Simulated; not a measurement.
# Energy profile

The step: CH₆Si ([CH3][SiH3]) + CH₅N ([CH3][NH2]) → C₂H₉NSi (CN[SiH2]C) + H₂; bonds formed: Si1–N7, H2–H6; bonds broken: Si1–H2, H6–N7 (atoms numbered as in the saddle structure below).

```
15
angstrom
Si -0.5921 -0.4654 0.3729
H 0.6055 0.5515 1.4969
H -1.2545 -1.1650 -0.8037
H -0.1110 -1.6282 1.1582
C -1.9473 0.6497 1.0162
H 0.9276 0.7980 0.4008
N 0.7135 0.3612 -0.6846
C 1.7809 -0.5139 -1.1596
H -2.9343 0.2622 0.7510
H -1.8453 1.6427 0.5683
H -1.8699 0.7751 2.0960
H 0.3425 0.9595 -1.4165
H 1.3872 -1.3253 -1.7765
H 2.5214 0.0466 -1.7318
H 2.2759 -0.9485 -0.2875
```

Electronic energies by CCSD(T) at an estimated basis limit (MP2 extrapolated from triple and quadruple zeta, plus CCSD(T) − MP2 in triple zeta), on PBE0-D4/def2-TZVP structures; C₂H₁₁NSi, closed shell; no counterpoise correction. Program: an electronic-structure code. Basis: def2-TZVPP and def2-QZVPP. Cores are frozen in the correlated methods. Extrapolation: Hartree–Fock as exp(−7.88 √X), correlation as X^−2.97.

Give the profile in eV, counted from the separated reactants. (An estimate is asked for; the value comes from the calculation.)

The calculation gives:
```tsv
point	eV
separated: CH₆Si (linked as [CH3][SiH3]; Si1, H2, H3, H4, C5, H9, H10, H11; singlet) + CH₅N (linked as [CH3][NH2]; H6, N7, C8, H12, H13, H14, H15; singlet)	0.000
start structure	-0.124
saddle	1.718
end structure	-0.343
separated: C₂H₉NSi (linked as [CH3][NH][SiH2][CH3]; Si1, H3, H4, C5, N7, C8, H9, H10, H11, H12, H13, H14, H15; singlet) + H₂ (H2, H6; singlet)	-0.305
```

No T1 diagnostic of these runs exceeds 0.011.

For scale, one of the runs: CCSD(T)/def2-TZVPP, 289 basis functions, launched by `dft run in.yaml --threads 8 --pin off --events-out ev --progress --plain --max-ram 19148MiB`. The run took 2.3 min on 8 CPU threads of an Intel Xeon (shared host), with 9 GiB of host memory at its peak.
